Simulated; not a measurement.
`C[SiH](O)CS` + H–F → `C[SiH](O)CF` + H₂S  (substitution at a C–S bond)

Calculated with an electronic-structure code (gas phase, PBE0-D4/def2-TZVP geometries, no zero-point term in ΔE). CCSD(T)/CBS adds triple-zeta CCSD(T) − MP2 to the extrapolated MP2 energy (def2 sets, frozen cores). This one scheme is used for every species. DFT in def2-TZVPP. B3LYP here is the variant with VWN-RPA as its local correlation; programs differ in this. Each species was taken in one conformer, which may not be the lowest.

`C[SiH](O)CS`:

Z-matrix (Å, degrees):
```
C
Si 1 1.863
H 1 1.093 2 112.1
H 1 1.093 2 110.0 3 -119.6
H 1 1.094 2 110.9 3 121.1
O 2 1.647 1 112.5 3 61.1
C 2 1.883 1 110.3 3 -59.6
H 2 1.487 1 109.6 3 179.3
H 6 0.962 2 113.8 1 -84.2
S 7 1.818 2 110.7 1 72.4
H 7 1.093 2 109.0 1 -173.2
H 7 1.092 2 114.4 1 -53.2
H 10 1.343 7 97.6 2 -60.2
```

H–F:

Cartesian coordinates in Å:
```
F -0.434 0.087 -0.127
H 0.434 -0.087 0.127
```

`C[SiH](O)CF`:

Z-matrix (Å, degrees):
```
C
Si 1 1.860
H 1 1.094 2 110.7
H 1 1.092 2 110.9 3 120.0
H 1 1.093 2 110.9 3 -119.6
O 2 1.649 1 112.4 3 -174.5
C 2 1.893 1 109.2 3 63.8
H 2 1.486 1 111.6 3 -56.0
H 6 0.959 2 117.1 1 -65.7
F 7 1.402 2 108.6 1 60.9
H 7 1.095 2 112.0 1 179.7
H 7 1.096 2 112.7 1 -58.6
```

H₂S:

Z-matrix (Å, degrees):
```
S
H 1 1.341
H 1 1.341 2 92.3
```

| level | ΔE (eV) |
| --- | --- |
| r2SCAN-D4 | 0.56 |
| PBE0-D4 | 0.63 |
| B2PLYP | 0.52 |
| r2SCAN | 0.54 |
| PBE0 | 0.56 |
| B3LYP | 0.40 |
| CCSD/def2-TZVPP | 0.57 |
| CCSD/CBS(def2) | 0.63 |

Task: What does CCSD(T)/CBS give? (Best estimate.)

Result: the program gave: +0.68 eV. The listed levels differ from it by -0.12, -0.05, -0.16, -0.14, -0.12, -0.28, -0.11, -0.05 eV.

Largest T1 diagnostic among the species: 0.011.

In def2-TZVPP, CCSD(T) changes the Hartree–Fock value by +0.29 eV (the triples alone add +0.05 eV) and MP2 changes it by +0.43 eV. The D4 term adds +0.12 eV with B3LYP and +0.07 eV with PBE0; it sums over pairs of atoms, weighted by their polarisabilities, and B3LYP, whose exchange is more repulsive, gets the larger term. From PBE to PBE0 (25 % exact exchange), in def2-TZVPP and without D4, ΔE moves by +0.04 eV.

CCSD(T)/CBS has its own doubt, a few kJ/mol and more with outer-core shells, so smaller differences from it don't rank the levels.

Wall-clock times of runs on species here (2 to 13 atoms): PBE0-D4/def2-TZVPP single point (4 runs), 0.15 to 3.5 s each; r2SCAN-D4/def2-TZVPP single point (4 runs), 0.45 to 5.5 s each; PBE0-D4/def2-TZVP vibrational analysis (3 runs), 1.2 s to 2.9 min each; PBE0-D4/def2-TZVP relaxation (4 runs), 0.6 to 39 s each; CCSD(T)/def2-TZVPP single point (4 runs), 0.25 s to 3.8 min each. They ran on 2 to 4 threads of Arm Neoverse V2 or Intel Xeon Platinum 8259CL (where recorded). Some hosts were shared, so the times are rough. The program was a development build.
